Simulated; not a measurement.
Reactions of CH$_{5}$AlBP (`[PH2][Al]1[BH][CH2]1`).

Computed with an electronic-structure code on PBE0-D4/def2-TZVP structures; ΔE is electronic, products minus reactants. CCSD(T)/CBS is the MP2 limit (def2-TZVPP, def2-QZVPP) plus CCSD(T) − MP2 in def2-TZVPP, frozen cores. Double bonds are as drawn, so ΔE can hold a change between cis and trans. Each species was taken in one conformer, which may not be the lowest. Close contacts that the SMILES don't draw, and that count in the energies: H···Al 1.98 Å in `[PH2][Al]1[BH][CH2]1`; H···Al 1.99 Å in `O[CH2][Al]1[BH][CH2]1`.

```csv
reaction,MP2/CBS(def2) (kJ/mol),CCSD(T)/CBS(def2) (kJ/mol)
`[PH2][Al]1[BH][CH2]1` + `OC/N=C\F` → `O[CH2][Al]1[BH][CH2]1` + `F/C=N/P`,72,75
`[PH2][Al]1[BH][CH2]1` + `OCO[SiH3]` → `[SiH3]OP` + `O[CH2][Al]1[BH][CH2]1`,38,41
`[PH2][Al]1[BH][CH2]1` + `CO[SiH2]F` → `[F][Al]1[BH][CH2]1` + `CO[SiH2]P`,11,10
`[PH2][Al]1[BH][CH2]1` + `N[SiH2]F` → `F[SiH2]P` + `[NH2][Al]1[BH][CH2]1`,30,28
`[PH2][Al]1[BH][CH2]1` + `CNCO` → `CNP` + `O[CH2][Al]1[BH][CH2]1`,70,72
```

Largest T1 diagnostic: 0.015, for `[PH2][Al]1[BH][CH2]1`.

Wall-clock times of runs on species here: PBE0-D4/def2-TZVP vibrational analysis (12 runs), 41 s to 3.2 min each. They ran on 2 threads of various AMD EPYC, Arm Neoverse and Intel Xeon processors (where recorded). Some shared hosts; development build.
